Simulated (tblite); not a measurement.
Species: C3H14FNSi3.
Bonds: C1–N2, N2–Si3, Si3–C4, Si3–C5, Si3–Si6, Si6–Si7, Si7–F8. Hydrogens: H9, H10, H11 on C1; H12 on N2; H13, H14, H15 on C4; H16, H17, H18 on C5; H19, H20 on Si6; H21, H22 on Si7.

Structure optimised with GFN2-xTB, isolated species.

**Question.** List the bond lengths, angles and torsions at this level.

**Answer.** 
```tsv
bond	length (Å)
C1–N2	1.443
N2–Si3	1.730
Si3–C4	1.919
Si3–C5	1.903
Si3–Si6	2.334
Si6–Si7	2.308
Si7–F8	1.625
C1–H9, C1–H10, C1–H11	1.092
N2–H12	1.009
C4–H13 and 5 like bonds	1.086
Si6–H19, Si6–H20	1.478
Si7–H21, Si7–H22	1.462
```

Bonds in one row agree within 0.01 Å and their mean is given. A selection of angles:
```tsv
angle	degrees
C1–N2–Si3	123.6
N2–Si3–C4	114.2
N2–Si3–C5	104.3
N2–Si3–Si6	108.4
C4–Si3–C5	108.2
C4–Si3–Si6	109.2
C5–Si3–Si6	112.6
Si3–Si6–Si7	114.2
Si6–Si7–F8	105.8
H12–N2–C1	111.7
H12–N2–Si3	118.6
```

Torsions: C1–N2–Si3–C4 64° (synclinal); N2–Si3–Si6–Si7 -161° (antiperiplanar); Si3–Si6–Si7–F8 -19° (synperiplanar). The mirror-image conformer, all signs reversed, is as good.

N2 (silicon-bound nitrogen) has angles 123.6°, 118.6° and 111.7°, sum 353.9°, 0.19 Å off the plane of its three neighbours. The Si–Si distances run from 2.308 Å (Si6–Si7, drawn single) to 2.334 Å (Si3–Si6, drawn single), a spread of 0.026 Å. Si6 (SiH2 silicon) is distorted tetrahedral (angles from 101.8° to 114.2°). Si7 (fluorine-bound silicon) is distorted tetrahedral (angles from 101.6° to 119.2°). Si3 (four-coordinate silicon) is distorted tetrahedral (angles from 104.3° to 114.2°). Of the pairs four or more bonds apart, Si6···H11 is among the closest relative to their van der Waals radii: 3.14 Å, 95 % of the sum of Bondi's values.

Point group: C1 (no symmetry element, even within 0.4 Å). Its GFN2-xTB frequencies are all real (lowest 16 cm⁻¹). One conformer, not necessarily the lowest.

Hardware: one thread of an Arm Neoverse V1, on a shared host. Cost: 1.8 s wall. That covers the optimisation of the geometry.

These are computed values.
